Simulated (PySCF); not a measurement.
B(Br)(Me)(vinyl) (C₃H₆BBr), SMILES B(C)(C=C)Br. Atoms are numbered in the order given.

```xyz
11

B      0.3025    -0.5541     0.0000
Br    -0.2046     1.3132     0.0000
C      1.8314    -0.8799     0.0000
H      2.0648    -1.9541     0.0000
H      2.3124    -0.4179     0.8783
H      2.3124    -0.4179    -0.8783
C     -0.8569    -1.5814     0.0000
C     -0.6476    -2.9084     0.0000
H     -1.8931    -1.2233     0.0000
H     -1.4707    -3.6312     0.0000
H      0.3627    -3.3310     0.0000
```
Charge 0, spin multiplicity 1.

Coordinates come from a PBE0-D3(BJ)/def2-SVP optimisation. The values are those of a single conformer.

Calculation: PBE/def2-TZVP (PySCF).

ESP charges are fitted to the potential on shells at 1.4 to 2.0 van der Waals radii. Atomic charges (e):

| atom | IAO | meta-Löwdin | Löwdin | Mulliken | ESP fit |
|---|---|---|---|---|---|
| B1 | 0.16 | 0.13 | (withheld) | 0.06 | 0.35 |
| Br2 | -0.04 | -0.09 | (withheld) | -0.10 | -0.18 |
| C3 | -0.58 | -0.46 | -0.27 | -0.39 | -0.60 |
| H4 | 0.15 | 0.12 | 0.14 | 0.11 | 0.16 |
| H5 | 0.18 | 0.15 | 0.16 | 0.15 | 0.16 |
| H6 | 0.18 | 0.15 | 0.16 | 0.15 | 0.16 |
| C7 | -0.26 | -0.19 | (withheld) | -0.15 | -0.21 |
| C8 | -0.23 | -0.18 | -0.12 | -0.17 | -0.25 |
| H9 | 0.16 | 0.13 | 0.16 | 0.11 | 0.11 |
| H10 | 0.16 | 0.13 | (withheld) | 0.13 | 0.15 |
| H11 | 0.15 | 0.12 | (withheld) | 0.12 | 0.14 |

Task: What belongs in the gaps? (Estimate from the structure and the level; the computed values follow.)

Result: 
- B1, Löwdin: -0.86
- Br2, Löwdin: 0.51
- C7, Löwdin: -0.14
- H10, Löwdin: 0.13
- H11, Löwdin: 0.13

Task: Give the Mayer and Wiberg (Löwdin basis) orders of the bonds. (An estimate is asked for; the answer gives what the named calculation found.)

Result: 
```
bond    Mayer  Wiberg
------  -----  ------
B1–Br2   1.31    1.98
B1–C3    1.07    1.36
C3–H4    0.95    0.86
C3–H5    0.93    0.84
C3–H6    0.93    0.84
B1–C7    1.11    1.27
C7–C8    1.82    2.06
C7–H9    0.93    0.80
C8–H10   0.95    0.89
C8–H11   0.94    0.88
```
